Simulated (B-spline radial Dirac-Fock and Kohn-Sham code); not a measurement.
## Po 4f7/2: cross section and angular parameters

System: the free polonium atom in the configuration 1s2 2s2 2p6 3s2 3p6 3d10 4s2 4p6 4d10 4f14 5s2 5p6 5d10 6s2 6p4; threshold 184.0 eV (tabulated edge). These are calculated numbers from a radial atomic solver; the model is Dirac-Hartree-Slater photoionisation with a Latter tail; cross sections with all multipoles, angular parameters from the dipole term and its interference with E2.

```
hν (eV)  σ (kb)      β       γ       δ
    200     179  0.607  -0.053  -0.015
    202     177  0.716  -0.040  -0.013
    205     176  0.912  -0.019  -0.010
    280    1320  0.639   0.005   0.006
    300       ?      ?       ?       ?
    366    2620  0.287  -0.010   0.009
    453    2550  0.380  -0.016   0.014
    534    2140  0.495  -0.018   0.019
    585    1870  0.560  -0.018   0.022
    800    1030  0.767  -0.001   0.035
    889     807  0.825   0.012   0.041
   1100     474  0.924   0.053   0.052
   2000    82.7  1.055   0.306   0.097
   2800    27.1  1.045   0.536   0.132
   3010    21.1  1.037   0.592   0.141
   3720    9.96  1.002   0.765   0.172
   7690   0.612  0.808   1.380   0.336
   8400   0.427  0.780   1.450   0.365
  12000  0.0961  0.670   1.711   0.501
  12100  0.0927  0.668   1.717   0.505
```

Task: Give the values at 300 eV.

Result: σ = 1780 kb, β = 0.438, γ = 0.000, δ = 0.007.
